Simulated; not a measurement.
C$_{2}$H$_{6}$BF$_{3}$O, triplet, at the geometry of the source list (a higher spin typed on purpose: for a closed-shell molecule this is an excited state); BHLYP/STO-3G.

Input for the program:
Input:
```yaml
crystal:
  periodic: [false, false, false]
  atoms:
    - {symbol: B, position_ang: [-0.84490000, -0.56930000, 1.19510000]}
    - {symbol: F, position_ang: [-0.12640000, 0.22900000, 2.01150000]}
    - {symbol: F, position_ang: [-0.59430000, -1.87640000, 1.32960000]}
    - {symbol: F, position_ang: [-2.13210000, -0.22540000, 1.07980000]}
    - {symbol: C, position_ang: [1.11390000, -0.68050000, -0.54940000]}
    - {symbol: O, position_ang: [-0.21590000, -0.20410000, -0.36920000]}
    - {symbol: C, position_ang: [-0.34680000, 1.18180000, -0.66980000]}
    - {symbol: H, position_ang: [1.80810000, -0.16810000, 0.12210000]}
    - {symbol: H, position_ang: [1.10740000, -1.74470000, -0.32300000]}
    - {symbol: H, position_ang: [1.40880000, -0.52090000, -1.58830000]}
    - {symbol: H, position_ang: [-0.10490000, 1.34040000, -1.72240000]}
    - {symbol: H, position_ang: [0.31000000, 1.78400000, -0.03640000]}
    - {symbol: H, position_ang: [-1.38290000, 1.45430000, -0.47960000]}
basis:
  gaussian:
    orbitals: STO-3G
hamiltonian:
  xc: {name: BHLYP}
magnetization: {spin_polarized: true, initial_magnetization: 2}
accuracy: high
```

**Question.** Predict the main parts of the log of this run.

**Answer.** 
```
Functional definition: BHLYP
958 factors; integrals over basis functions are off by at most 4.0e-8 eV
mean field evaluation 1: about -12851.4285 eV, gradient 2.0e1 eV
mean field evaluation 2: about -12845.7004 eV, gradient 3.3e1 eV
mean field evaluation 4: about -12854.4273 eV, gradient 5.9e0 eV
mean field evaluation 8: about -12854.9812 eV, gradient 3.2e-1 eV
mean field evaluation 16: about -12854.9836 eV, gradient 2.0e-3 eV
mean field evaluation 32: about -12854.9836 eV, gradient 7.4e-8 eV
mean field -12854.98360444 eV, -472.4119340424 hartree, gradient 7.4e-8 eV, S^2 2.005588; 0 other end points of the search recorded, 0 dependent functions left out
reference -12854.98362736 eV, -472.4119348846 hartree; 30, 28 occupied and 11, 13 virtual orbitals, 958 factors
Total energy: -12854.98362736 eV, -472.4119348846 hartree
```
